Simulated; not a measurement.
Start from `BN=CF` and change one atom or group to get `BN=CO`.

PBE0-D4/def2-TZVP geometries, multiplicity 1. Each molecule was computed in one conformer, which needn't be the lowest.

```json
{"property": "HOMO–LUMO gap (PBE/def2-TZVPP) / eV", "`BN=CF`": "5.67"}
{"property": "zero-point energy (PBE0-D4/def2-TZVP) / kJ/mol", "`BN=CF`": "117.2"}
{"property": "LUMO energy (PBE/def2-TZVPP) / eV", "`BN=CF`": "-1.63"}
{"property": "HOMO energy (B3LYP/def2-TZVPP) / eV", "`BN=CF`": "-8.42"}
{"property": "HOMO energy (ωB97M-V/def2-TZVPP) / eV", "`BN=CF`": "-10.83"}
{"property": "HOMO energy (PBE0/def2-TZVPP) / eV", "`BN=CF`": "-8.61"}
```

Task: What does the change do to each property? (An estimate is asked.)

Result: the program gave:
```tsv
property	`BN=CO`	shift
HOMO–LUMO gap (PBE/def2-TZVPP) / eV	5.42	-0.25
zero-point energy (PBE0-D4/def2-TZVP) / kJ/mol	151.0	33.8
LUMO energy (PBE/def2-TZVPP) / eV	-1.12	0.51
HOMO energy (B3LYP/def2-TZVPP) / eV	-7.63	0.79
HOMO energy (ωB97M-V/def2-TZVPP) / eV	-10.05	0.78
HOMO energy (PBE0/def2-TZVPP) / eV	-7.82	0.79
```

With PBE0 the HOMO rises by 0.79 eV and the LUMO rises by 0.37 eV, so the gap narrows by about 0.42 eV. PBE moves the HOMO by 0.75 eV and ωB97M-V by 0.78 eV. The zero-point energy changes by 33.8 kJ/mol with +3 modes.

B3LYP here is the variant with VWN-RPA as its local correlation; programs differ in this.

Positive LUMOs are unbound, so they and the gaps depend on the basis.

Wall-clock times of runs on species here (7 to 8 atoms): PBE0-D4/def2-TZVPP single point (2 runs), 1.9 to 3.5 s each; B97M-V/def2-TZVPP single point (2 runs), 7 to 11 s each; PBE0-D4/def2-TZVP relaxation (2 runs), 20 to 36 s each; PBE0-D4/def2-TZVP vibrational analysis (2 runs), 62 s to 2 min each. They ran on 2 threads of Arm Neoverse N1 or Arm Neoverse V1. The hosts were shared, so the times are rough. The program was a development build.
